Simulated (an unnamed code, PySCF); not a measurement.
C3H6Cl (SMILES CC[CH]Cl), doublet, geometry from GFN2-xTB, with bond 6-2 at 2.4 times its length. Base run: CASSCF(5,4)/6-31G (PySCF).

The PySCF input:
```python
from pyscf import gto, scf, mcscf
import numpy

mol = gto.Mole()
mol.atom = '''
    C     0.881968   -0.690356   -0.065206
    C     2.334461   -0.222895   -0.008719
    C    -0.045219    0.451333   -0.217277
    H     0.630046   -1.249113    0.840933
    H     0.771878   -1.394276   -0.906128
    H     3.932414   -2.270210    0.233792
    Cl   -1.689305    0.260271    0.153349
    H     2.596858    0.314490   -0.916533
    H     2.487241    0.439355    0.839254
    H     0.204635    1.312395   -0.809565
'''
mol.basis = '6-31g'
mol.charge = 0
mol.spin = 1
mol.verbose = 4
mol.build()

mf = scf.ROHF(mol)
mf.kernel()
mc = mcscf.CASSCF(mf, 4, 5)
mc.fix_spin_(ss=0.75)
mc.kernel()
occ = numpy.linalg.eigvalsh(mc.fcisolver.make_rdm1(mc.ci, mc.ncas, mc.nelecas))[::-1]
ss = mc.fcisolver.spin_square(mc.ci, mc.ncas, mc.nelecas)[0]
print('natural occupations', occ.round(4), ' <S^2>', round(ss, 4))
```

Programs used: unnamed code, PySCF; a row that names a program was run with it.

The base run was repeated with changes; each row names its change, and settings that it needs were set with it.

```json
[
 {"change": "base", "ΔE vs base (kcal/mol)": "0.000", "natural occupations": "2.00 1.47 1.00 0.53", "<S^2> of the state": "0.75"},
 {"change": "active space = 5 electrons, 7 orbitals", "ΔE vs base (kcal/mol)": "-12.70", "natural occupations": "1.98 1.47 1.00 0.53 0.02 0.00 0.00", "<S^2> of the state": "0.75"},
 {"change": "conv_tol = 1e-5", "ΔE vs base (kcal/mol)": "0.038", "natural occupations": "2.00 1.47 1.00 0.53", "<S^2> of the state": "0.75"},
 {"change": "code = unnamed", "ΔE vs base (kcal/mol)": "0.009", "natural occupations": "-", "<S^2> of the state": "-"},
 {"change": "active space = 7 electrons, 6 orbitals", "ΔE vs base (kcal/mol)": "-13.50", "natural occupations": "2.00 1.97 1.47 1.00 0.53 0.03", "<S^2> of the state": "0.75"},
 {"change": "fix_spin_ = off", "ΔE vs base (kcal/mol)": "0.000", "natural occupations": "2.00 1.47 1.00 0.53", "<S^2> of the state": "0.75"},
 {"change": "active space = 9 electrons, 7 orbitals", "ΔE vs base (kcal/mol)": "___", "natural occupations": "___", "<S^2> of the state": "0.75"},
 {"change": "orbitals = fixed (CASCI)", "ΔE vs base (kcal/mol)": "___", "natural occupations": "2.00 1.48 1.00 0.52", "<S^2> of the state": "0.75"},
 {"change": "active space = 5 electrons, 5 orbitals", "ΔE vs base (kcal/mol)": "-10.67", "natural occupations": "1.97 1.47 1.00 0.53 0.03", "<S^2> of the state": "0.75"},
 {"change": "solver = newton", "ΔE vs base (kcal/mol)": "0.000", "natural occupations": "2.00 1.47 1.00 0.53", "<S^2> of the state": "0.75"},
 {"change": "orbitals = fixed (CASCI); correction = SC-NEVPT2", "ΔE vs base (kcal/mol)": "___", "natural occupations": "2.00 1.48 1.00 0.52", "<S^2> of the state": "0.75"}
]
```

Question: Some entries are withheld; supply them.

Answer: 
- active space = 9 electrons, 7 orbitals, ΔE vs base (kcal/mol): -14.49
- active space = 9 electrons, 7 orbitals, natural occupations: 2.00 1.99 1.97 1.47 1.01 0.53 0.03
- orbitals = fixed (CASCI), ΔE vs base (kcal/mol): 42.43
- orbitals = fixed (CASCI); correction = SC-NEVPT2, ΔE vs base (kcal/mol): -184.1

Active orbitals are taken around the Fermi level unless the row says otherwise; CASSCF can end in different local minima, and two programs can end on different orbitals. State-averaged rows give the lowest state.

Open shells are given as the SCF converged; they aren't shown to be the lowest states, and a large step between rows can be another state.
